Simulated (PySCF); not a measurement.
# Basis-set dependence of population analyses: `[BH3-][AsH2+][C@@H](C)CF`

Compound: C₃H₁₁AsBF.
Geometry (PBE0-D3(BJ)/def2-SVP, Å), atoms numbered from 1 in this order:
```
atom  x, y, z in Å
B1     2.5247    0.1470   -0.7204
As2    0.9637   -0.7798    0.1973
C3    -0.8074   -0.1020   -0.3140
C4    -1.9408   -0.7758    0.4429
C5    -0.8126    1.4055   -0.1604
F6    -0.6044    1.7330    1.1600
H7     3.5213   -0.4559   -0.3618
H8     2.2357    0.0084   -1.9016
H9     2.4469    1.2956   -0.3123
H10    0.8764   -0.7944    1.7045
H11    0.7762   -2.2569   -0.0620
H12   -0.8690   -0.3268   -1.3930
H13   -1.9066   -1.8711    0.3490
H14   -2.9158   -0.4365    0.0565
H15   -1.8980   -0.5187    1.5116
H16   -1.7908    1.8152   -0.4691
H17   -0.0202    1.8748   -0.7657
```

PBE0 throughout (PySCF), one geometry, spherical d and f functions. Isolated species at its PBE0-D3(BJ)/def2-SVP geometry (one conformer only). The calculation is non-relativistic, for arsenic too. Atoms taken as equivalent share a column and are averaged. The first 7 of 13 kinds of atom are listed.

Mulliken charges (e):

| basis | functions | B1 | As2 | C3 | C4 | C5 | F6 | H7/H8/H9 |
| --- | --- | --- | --- | --- | --- | --- | --- | --- |
| STO-3G | 54 | -0.170 | +0.496 | -0.170 | -0.238 | -0.042 | -0.117 | -0.087 |
| pcSseg-0 | 92 | -0.512 | +0.326 | -0.881 | -0.574 | +0.051 | -0.387 | +0.063 |
| 6-31G | 94 | -0.281 | +0.526 | -0.486 | -0.481 | +0.021 | -0.336 | -0.034 |
| 6-31G* | 124 | -0.251 | +0.188 | -0.299 | -0.539 | +0.023 | -0.331 | -0.027 |
| cc-pVDZ | 152 | -0.288 | +0.372 | -0.360 | -0.035 | +0.238 | -0.242 | -0.034 |
| def2-SVP | 157 | -0.256 | +0.350 | -0.395 | -0.028 | +0.286 | -0.280 | -0.031 |
| pcSseg-1 | 181 | -0.176 | +0.122 | -0.535 | -0.212 | +0.217 | -0.337 | -0.025 |
| aug-cc-pVDZ | 250 | -2.361 | +0.166 | -0.757 | +0.681 | +1.357 | -0.457 | +0.671 |
| def2-TZVP | 269 | -0.443 | +0.249 | -0.123 | -0.372 | -0.019 | -0.230 | -0.003 |

IAO charges (e):

| basis | functions | B1 | As2 | C3 | C4 | C5 | F6 | H7/H8/H9 |
| --- | --- | --- | --- | --- | --- | --- | --- | --- |
| STO-3G | 54 | -0.563 | +0.859 | -0.323 | -0.396 | -0.093 | -0.144 | -0.027 |
| pcSseg-0 | 92 | -0.630 | +0.650 | -0.310 | -0.422 | +0.013 | -0.300 | +0.017 |
| 6-31G | 94 | -0.621 | +0.692 | -0.290 | -0.437 | +0.005 | -0.310 | +0.013 |
| 6-31G* | 124 | -0.599 | +0.712 | -0.282 | -0.416 | +0.043 | -0.318 | +0.005 |
| cc-pVDZ | 152 | -0.628 | +0.735 | -0.283 | -0.417 | +0.041 | -0.319 | +0.011 |
| def2-SVP | 157 | -0.620 | +0.744 | -0.284 | -0.406 | +0.047 | -0.321 | +0.007 |
| pcSseg-1 | 181 | -0.630 | +0.744 | -0.291 | -0.415 | +0.044 | -0.328 | +0.010 |
| aug-cc-pVDZ | 250 | -0.631 | +0.736 | -0.283 | -0.427 | +0.039 | -0.334 | +0.011 |
| def2-TZVP | 269 | -0.635 | +0.751 | -0.291 | -0.429 | +0.042 | -0.334 | +0.011 |

Hirshfeld charges (e):

| basis | functions | B1 | As2 | C3 | C4 | C5 | F6 | H7/H8/H9 |
| --- | --- | --- | --- | --- | --- | --- | --- | --- |
| STO-3G | 54 | -0.120 | +0.401 | -0.014 | -0.043 | +0.063 | -0.087 | -0.111 |
| pcSseg-0 | 92 | -0.146 | +0.406 | -0.044 | -0.110 | +0.035 | -0.121 | -0.091 |
| 6-31G | 94 | -0.146 | +0.353 | -0.052 | -0.101 | +0.042 | -0.123 | -0.081 |
| 6-31G* | 124 | -0.142 | +0.323 | -0.050 | -0.100 | +0.038 | -0.111 | -0.079 |
| cc-pVDZ | 152 | -0.148 | +0.369 | -0.057 | -0.113 | +0.026 | -0.099 | -0.084 |
| def2-SVP | 157 | -0.153 | +0.376 | -0.056 | -0.116 | +0.028 | -0.106 | -0.083 |
| pcSseg-1 | 181 | -0.145 | +0.375 | -0.062 | -0.120 | +0.027 | -0.108 | -0.084 |
| aug-cc-pVDZ | 250 | -0.147 | +0.366 | -0.075 | -0.126 | +0.019 | -0.106 | -0.080 |
| def2-TZVP | 269 | -0.147 | +0.366 | -0.070 | -0.122 | +0.021 | -0.107 | -0.082 |

Some averages cover members that differ in this geometry, most widely: H7/H8/H9, Mulliken in aug-cc-pVDZ +0.641 to +0.701 e.

Q: Which scheme is steadiest as the basis changes?

A: Largest range over the bases for any column: Hirshfeld 0.08 e, IAO 0.21 e, Mulliken 2.19 e. Hirshfeld charges move least and Mulliken charges most, counted in e. Without the minimal STO-3G basis the ranges are Hirshfeld 0.08, IAO 0.10, Mulliken 2.19 e.

Q: How much do the charges still move between the two largest bases, aug-cc-pVDZ and def2-TZVP?

A: At most, over all atoms: Mulliken 1.919 e, IAO 0.015 e, Hirshfeld 0.006 e.

Q: What do the same runs give for the total energy, the frontier levels and the dipole moment?

A: 
```json
{"basis": "STO-3G", "energy (Eh)": "-2452.5803", "HOMO (eV)": "-5.66", "LUMO (eV)": "4.86", "μ (D)": "5.70"}
{"basis": "pcSseg-0", "energy (Eh)": "-2477.8091", "HOMO (eV)": "-8.46", "LUMO (eV)": "0.31", "μ (D)": "5.08"}
{"basis": "6-31G", "energy (Eh)": "-2480.4902", "HOMO (eV)": "-8.13", "LUMO (eV)": "0.66", "μ (D)": "5.01"}
{"basis": "6-31G*", "energy (Eh)": "-2480.6190", "HOMO (eV)": "-8.08", "LUMO (eV)": "0.74", "μ (D)": "4.81"}
{"basis": "cc-pVDZ", "energy (Eh)": "-2480.8989", "HOMO (eV)": "-8.15", "LUMO (eV)": "0.46", "μ (D)": "4.78"}
{"basis": "def2-SVP", "energy (Eh)": "-2480.4641", "HOMO (eV)": "-8.20", "LUMO (eV)": "0.43", "μ (D)": "4.80"}
{"basis": "pcSseg-1", "energy (Eh)": "-2480.6593", "HOMO (eV)": "-8.31", "LUMO (eV)": "0.19", "μ (D)": "4.83"}
{"basis": "aug-cc-pVDZ", "energy (Eh)": "-2480.9200", "HOMO (eV)": "-8.24", "LUMO (eV)": "-0.49", "μ (D)": "4.74"}
{"basis": "def2-TZVP", "energy (Eh)": "-2481.0174", "HOMO (eV)": "-8.25", "LUMO (eV)": "0.13", "μ (D)": "4.75"}
```

The dipole is fixed by the density alone, so its range of 0.96 D shows that the density itself changes with the basis, not only its division among atoms.

Cost: 9 timed runs behind this (inputs of 17 atoms) took 6 to 50 s of wall time each (median 20 s), on one thread (processor not recorded). Of these: PBE0/STO-3G NMR shielding, 6 s; PBE0/6-31G NMR shielding, 12 s; PBE0/6-31G* NMR shielding, 16 s; PBE0/cc-pVDZ NMR shielding, 22 s; PBE0/pcSseg-1 NMR shielding, 25 s; PBE0/def2-TZVP NMR shielding, 50 s. Each time covers all that its run computed.
